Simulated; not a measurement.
Mulliken charges of `C[SiH](O)[SeH]` from ωB97M-V/def2-TZVPP (PBE0-D4/def2-TZVP geometry).

| atom | x (Å) | y (Å) | z (Å) | charge (e) |
| --- | --- | --- | --- | --- |
| C1 | -1.090 | 0.731 | -0.435 | -0.432 |
| Si2 | 0.017 | -0.559 | 0.301 | 0.466 |
| O3 | 0.630 | 0.100 | 1.679 | -0.373 |
| Se4 | 1.671 | -1.241 | -1.120 | -0.229 |
| H5 | -1.578 | 0.350 | -1.335 | 0.126 |
| H6 | -1.859 | 1.020 | 0.286 | 0.129 |
| H7 | -0.518 | 1.622 | -0.701 | 0.120 |
| H8 | -0.702 | -1.832 | 0.571 | -0.056 |
| H9 | 1.355 | -0.371 | 2.095 | 0.178 |
| H10 | 2.157 | 0.129 | -1.340 | 0.070 |

Task: By hand: the dipole of these point charges (1 e Å = 4.8032 D).

Result: Σ q r = (-0.208, 0.087, -0.010) e Å, of length 0.226 e Å = 1.09 D.

Task: How does the dipole of the full density compare? (Estimate.)

Result: the program gave: (-0.032, 0.098, 0.080) e Å, 0.63 D; the point charges give 1.73 times that, at 61° from its direction.

Point charges leave out the atoms' own dipoles, such as those of lone pairs, and Mulliken's split depends on the basis, so the two needn't agree.

Wall times of runs on this molecule (10 atoms): PBE0-D4/def2-TZVPP single point, 1.6 s; B97M-V/def2-TZVPP single point, 3.8 s; PBE0-D4/def2-TZVP relaxation, 14 s; PBE0-D4/def2-TZVP vibrational analysis, 77 s. They ran on 4 threads of Intel Xeon 6975P-C. The hosts were shared, so the times are rough. The program was a development build.
